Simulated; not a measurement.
Reactions of C3H7ClO, SMILES `COCCCl`.

Calculated with an electronic-structure code (gas phase, PBE0-D4/def2-TZVP geometries, no zero-point term in ΔE). CCSD(T)/CBS adds triple-zeta CCSD(T) − MP2 to the extrapolated MP2 energy (def2 sets, frozen cores). This one scheme is used for every species. Functionals use def2-TZVPP. def2 core potentials past Kr. For I, Te outer-core shells are correlated without core-valence functions, which leaves a few kJ/mol of doubt a bond. One conformer a species, not always the lowest.

```json
{"reaction": "`COCCCl` + HI → `ClCI` + dimethyl ether", "HF/CBS(def2) (kJ/mol)": "38", "PBE-D4 (kJ/mol)": "24", "CCSD(T)/CBS(def2) (kJ/mol)": "27"}
{"reaction": "`COCCCl` + `BB` → `BBCOC` + `CCl`", "HF/CBS(def2) (kJ/mol)": "-24", "PBE-D4 (kJ/mol)": "-34", "CCSD(T)/CBS(def2) (kJ/mol)": "-26"}
{"reaction": "`COCCCl` + `N=C=N` → `COCN=C=N` + `CCl`", "HF/CBS(def2) (kJ/mol)": "13", "PBE-D4 (kJ/mol)": "12", "CCSD(T)/CBS(def2) (kJ/mol)": "17"}
{"reaction": "`COCCCl` + HCl → `ClCCCl` + CH₃OH", "HF/CBS(def2) (kJ/mol)": "-11", "PBE-D4 (kJ/mol)": "-14", "CCSD(T)/CBS(def2) (kJ/mol)": "-14"}
{"reaction": "`COCCCl` + `COCCO` → `COCCOCCOC` + HCl", "HF/CBS(def2) (kJ/mol)": "33", "PBE-D4 (kJ/mol)": "31", "CCSD(T)/CBS(def2) (kJ/mol)": "30"}
{"reaction": "`COCCCl` + `[SiH3][TeH]` → `[SiH3][Te]CCl` + dimethyl ether", "HF/CBS(def2) (kJ/mol)": "33", "PBE-D4 (kJ/mol)": "15", "CCSD(T)/CBS(def2) (kJ/mol)": "17"}
```

Largest T1 diagnostic: 0.017, for `N=C=N`.

Wall times of runs on species here (2 to 23 atoms): PBE0-D4/def2-TZVPP single point (16 runs), 0.2 to 5.5 s each on 2 to 5 threads, plus one NVIDIA H100 GPU for one of the runs; PBE0-D4/def2-TZVP vibrational analysis (10 runs), 1.5 s to 2.4 min each on 2 to 4 threads. They ran on various AMD EPYC and Arm Neoverse processors (where recorded). Some hosts and some GPUs were shared, so the times are rough. The program was a development build.
